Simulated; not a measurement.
A made-up structure of CH$_{3}$BClSi (charge +1), singlet:

B1  (-0.601, 0.709, -0.221)
C2  (-0.181, -0.623, -0.722)
Si3  (0.797, -0.457, 0.673)
Cl4  (-0.600, -1.571, -2.005)
H5  (-0.706, -1.755, -3.318)
H6  (0.108, 0.977, 0.904)
H7  (1.774, -0.684, 1.757)
(Å)

It is relaxed with PBE-D4/def2-SVP and then PBE0-D4/def2-TZVP. Atoms count as bonded within 1.22 times the sum of their covalent radii (H–H: 0.88 Å). The end point is not checked to be a true minimum.

Q: Does its bonding change? (A judgement: the text doesn't fix the answer.)

A: The calculation gives: Yes. Formed: none; broken: Si3–H6.

Where it ends: The first stage lowers the energy by 4.15 eV in 17 steps. It ends as CH₃BClSi ([ClH][C]1[BH][SiH]1), total charge +1:
B1  (-0.244, 0.555, -0.085)
C2  (0.133, -0.773, -0.577)
Si3  (0.970, -0.564, 0.912)
Cl4  (-0.251, -1.791, -2.015)
H5  (-1.067, -1.013, -2.665)
H6  (-0.854, 1.554, -0.228)
H7  (1.906, -1.369, 1.728)
(Å)

Labels in which every atom is bracketed show which atoms are joined, not bond orders.

For scale, one of the runs: PBE0-D4/def2-TZVP relaxation, 154 basis functions, launched by `dft run in.yaml --threads 2 --pin off --events-out ev --progress --plain --max-ram 4352MiB`. Hardware: 2 CPU threads of an Arm Neoverse V2, shared host. Wall time about 26 s.
